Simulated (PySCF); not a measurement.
Finite-field polarisability of Sn⁺ (tin, charge +1)

[Kr] 4d10 5s2 5p1, 2P determinant. All numbers are calculated (PySCF 2.14, scalar relativity by spin-free X2C-1e, in aug-cc-pVTZ-DK3). Frozen: [Kr] 4d10. Energy changes in a uniform field (μhartree):

```csv
axis,F (au),HF,MP2,CCSD,CCSD(T)
x,0.0027,-100.302,-98.875,-98.124,-98.130
x,0.0054,-401.301,-395.595,-392.592,-392.614
y,0.0025,-99.485,-98.303,-97.995,-98.024
y,0.005,-398.299,-393.573,-392.335,-392.447
```

By symmetry the remaining axis equals x.

(1) Derive α along x at CCSD(T) from the two fields.

(2) And the mean polarisability at each level?

Results:

(1) With ΔE = −αF²/2 − γF⁴/24, α = −(16 ΔE(F) − ΔE(2F))/(6F²) = 26.92 bohr³.

(2) The components xx, yy, zz at CCSD(T) are 26.92, 31.36, 26.92, the third axis being equal by symmetry to one of the two computed. Means: HF 28.95, MP2 28.57, CCSD 28.40, CCSD(T) 28.40 bohr³.
